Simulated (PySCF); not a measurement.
Input for PySCF:
```python
from pyscf import gto, scf, dft

mol = gto.M(
    atom='''
C     0.00000000    0.00000000   -0.00000000
F     0.76156680    0.76669051    0.74768414
F    -0.74940203   -0.75691441    0.76961488
F    -0.76791520    0.75064431   -0.75740957
F     0.75575043   -0.76042041   -0.75988945
''',
    basis='def2-sv(p)',
    verbose=4,
)

mf = dft.RKS(mol)
mf.xc = 'r2scan'
mf.kernel()
mf.analyze()
```

What does this run give for the number of basis functions, total energy, dipole moment, nuclear repulsion energy, HOMO-LUMO gap?


The number of basis functions comes out as 70 and the total energy comes out as -436.9729 Eh. The dipole moment is 0.00 D and the nuclear repulsion energy is 206.8294 Eh. The HOMO-LUMO gap comes out as 15.23 eV.
